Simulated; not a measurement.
C4H12Al2Br2, singlet, at a GFN2-xTB geometry (such geometries of metal compounds can be far from the true shape); the program with PBE/STO-3G.

This input is right and runs as meant.

Input for the program:
Input:
```yaml
crystal:
  periodic: [false, false, false]
  atoms:
    - {symbol: Al, position_ang: [1.73822706, -0.03119303, -0.00916176]}
    - {symbol: Al, position_ang: [-1.73928670, 0.03125345, 0.01582150]}
    - {symbol: Br, position_ang: [0.03181341, 1.79302517, -0.00486025]}
    - {symbol: C, position_ang: [2.37860907, -0.04005405, 1.86693358]}
    - {symbol: H, position_ang: [2.96615857, -0.93392873, 2.10602438]}
    - {symbol: H, position_ang: [1.56381633, -0.00661354, 2.60489542]}
    - {symbol: H, position_ang: [3.02531092, 0.81564970, 2.09249500]}
    - {symbol: C, position_ang: [2.37205099, -0.04734998, -1.88715882]}
    - {symbol: H, position_ang: [2.95717770, -0.94354009, -2.12376564]}
    - {symbol: H, position_ang: [3.01913114, 0.80609106, -2.11968892]}
    - {symbol: H, position_ang: [1.55429327, -0.01658437, -2.62191735]}
    - {symbol: Br, position_ang: [-0.03215071, -1.79288921, -0.00504501]}
    - {symbol: C, position_ang: [-2.35049493, 0.03627988, 1.90171387]}
    - {symbol: H, position_ang: [-2.97321386, -0.83321561, 2.14193720]}
    - {symbol: H, position_ang: [-2.95442259, 0.91741663, 2.14677578]}
    - {symbol: H, position_ang: [-1.52283882, 0.02519247, 2.62598453]}
    - {symbol: C, position_ang: [-2.39800678, 0.05055823, -1.85363525]}
    - {symbol: H, position_ang: [-3.06046172, -0.79360274, -2.07622148]}
    - {symbol: H, position_ang: [-1.58981362, 0.00602273, -2.59827157]}
    - {symbol: H, position_ang: [-2.97250685, 0.95496401, -2.08526019]}
basis:
  gaussian:
    orbitals: STO-3G
hamiltonian:
  xc: pbe
```

It converges to -5727.65173 Eh.

Edit:
Input:
```diff
 hamiltonian:
-  xc: pbe
+  xc: pbbe
```

Problem. What does the program do after this edit?

Solution. The functional is misspelt as pbbe. The program stops before any SCF cycle: `Error: YAML parse error: error: line 28 column 7: hamiltonian.xc: unknown variant 'pbbe', expected one of 'lda', 'lda-pw', 'pw92', 'pbe', 'pbesol', 'rpbe', 'revpbe', 'blyp', 'pbe0', 'revpbe0', 'b3lyp', 'b3lyp5', 'hse06', 'wpbeh', 'hiss', 'lc_wpbe', 'cam_b3lyp'`.

Edit:
```diff
   xc: pbe
+scf: {max_iter: 200}
```

Problem. Predict the outcome of the edited job.

Solution. A plane-wave key was typed in a Gaussian-basis run. The program stops before any SCF cycle: `Error: invalid value for 'basis.gaussian': such a run doesn't read scf.max_iter; remove what it names`.

Edit:
```diff
   atoms:
-    - {symbol: Al, position_ang: [1.73822706, -0.03119303, -0.00916176]}
+    - {symbol: Al, position: [1.73822706, -0.03119303, -0.00916176]}
```

Problem. What does the program do after this edit?

Solution. position was typed without its unit. The program stops before any SCF cycle: `Error: invalid value for 'crystal.atoms': an atom of a molecule in open space has symbol and position_ang alone`.

Edit:
```diff
   xc: pbe
+magnetization: {spin_polarized: true, initial_magnetization: 1}
```

Problem. What does the program do after this edit?

Solution. initial_magnetization was given the multiplicity, not the unpaired electrons. The program stops before any SCF cycle: `Error: a molecule whose nuclei and cores have a total charge of 132 cannot have a net charge of 0 together with 1 unpaired electrons`.

Edit:
```diff
-    - {symbol: H, position_ang: [-3.06046172, -0.79360274, -2.07622148]}
+    - {symbol: H, position_ang: [-2.59674326, -0.20269006, -1.92041112]}
```

Problem. Predict the outcome of the edited job.

Solution. Two atoms were placed far too close. The run ends without an error, but with the wrong result: -5724.67931 Eh against -5727.65173 Eh for the correct input (2.97 Eh).
